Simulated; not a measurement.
Reactions of C2H8BClSi, SMILES `BCC[SiH2]Cl`.

Isolated molecules relaxed with PBE0-D4/def2-TZVP; ΔE leaves out vibrations. CBS: MP2 limit from def2 TZ/QZ plus the TZ coupled-cluster correction, frozen cores. This one scheme is used for every species. Functionals use def2-TZVPP. Triplets are unrestricted, without spin–orbit coupling. Each species was taken in one conformer, which may not be the lowest.

```tsv
reaction	MP2/CBS(def2) (kJ/mol)	HF/CBS(def2) (kJ/mol)	PBE0-D4 (kJ/mol)	CCSD(T)/CBS(def2) (kJ/mol)
`BCC[SiH2]Cl` → `BC[SiH2]Cl` + `[CH2]` (triplet)	420	262	405	408
`BCC[SiH2]Cl` + H–F → `FCC[SiH2]Cl` + BH₃	98	55	86	88
`BCC[SiH2]Cl` + H₂O → `OCC[SiH2]Cl` + BH₃	98	70	92	92
`BCC[SiH2]Cl` + `O[SiH2]F` → `BC[SiH](O)F` + `C[SiH2]Cl`	-83	-77	-85	-82
```

Largest T1 diagnostic: 0.012, for `BC[SiH](O)F`.

Wall times of runs on species here: PBE0-D4/def2-TZVP vibrational analysis (10 runs), 0.8 s to 8.7 min each. They ran on 2 to 4 threads of AMD EPYC 7R13 or Arm Neoverse V1 (where recorded). Some shared hosts; development build.
